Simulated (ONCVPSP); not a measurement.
## Pseudopotential generation for Th: ONCV, BLYP, scalar-relativistic.

- Element: thorium (Th)
- Generator: ONCVPSP 4.0.1
- Type: optimised norm-conserving Vanderbilt (ONCV)
- Functional: BLYP
- Relativity: scalar-relativistic
- Frozen core: [Xe] 4f14 5d10
- Valence charge: 12
- Reference configuration: 5f1 6s2 6p6 6d1 7s2
- Partial waves: 6s+7s: rc 2.40 bohr, ncon 4, nbas 9, qcut 6 1/bohr, 2 projectors; 6p: rc 3.15 bohr, ncon 4, nbas 8, qcut 4.4 1/bohr, 2 projectors, debl 3.9 Ha; 6d: rc 3.40 bohr, ncon 3, nbas 7, qcut 2.8 1/bohr, 2 projectors, debl 0.8 Ha; 5f: rc 2.20 bohr, ncon 3, nbas 7, qcut 8.1 1/bohr, 2 projectors, debl 0.6 Ha
- Local potential: polynomial inside 1.65 bohr (lpopt 4, dvloc0 2 Ha)
- Core correction: Teter function, fcfact 3.75, rcfact 1.7

Does the generator finish with these settings?

Yes, a potential is produced and its reference levels are reproduced.

Estimate the cutoffs (Ha) at which the residual kinetic energy of the hardest occupied pseudo-wave falls to 1 and 0.1 mHa per electron.

24 Ha and 27 Ha.

What does a ghost test show?

No bound ghost flagged; GHOST(+) flagged for d at 32.3 eV, s at 142.8 eV.

Which valence shell sets the plane-wave cutoff?

5f: 24 Ha for 1 mHa per electron, against 11 Ha for 6s.

Its largest configuration-test error is +81 meV (5f0 6s2 6p6 6d2 7s2). 2 of 4 tests not solved or not reliable.

Cost: the ONCVPSP run behind this took 7.4 s of wall time on one thread (processor not recorded).
